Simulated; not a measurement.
The carbon ion C3+, 3 electrons, occupied as [He] 2s0.5 3s0.5 (fractional occupations, a model configuration).

Method: scalar-relativistic Kohn-Sham, exchange-only r2SCAN, spin-unpolarised, spherical densities, finite nucleus; meta-GGA in the generalised Kohn-Sham scheme; Fermi nuclear charge, rms radius 2.4702 fm; without spin polarisation the odd electron is poorly described; computed with a radial shooting solver on a logarithmic mesh with Libxc functionals.

Energy parts (hartree):
| part | energy |
|---|---|
| total | -33.99288 |
| kinetic | 34.02295 |
| electron-nucleus | -72.94184 |
| Hartree | 8.65044 |
| exchange | -3.72443 |

Orbitals (lengths in bohr, moments of r in powers of bohr):
orbital  occ.  eigenvalue (hartree)     <r>    <r^4>    <r^2>
1s          2             -12.57942  0.2678  0.02445  0.09677
2s        0.5              -2.12077   1.271    6.160    1.893
3s        0.5              -0.79612   3.210    193.8    11.63

The highest occupied level is 3s at -21.664 eV. Summed over all electrons, <r^2> = 6.953 bohr^2, which gives a Langevin (diamagnetic) susceptibility term of -5.51 x 10^-6 cm^3/mol.

Time and hardware: the calculation behind this took 0.08 s of wall time on one thread (processor not recorded).
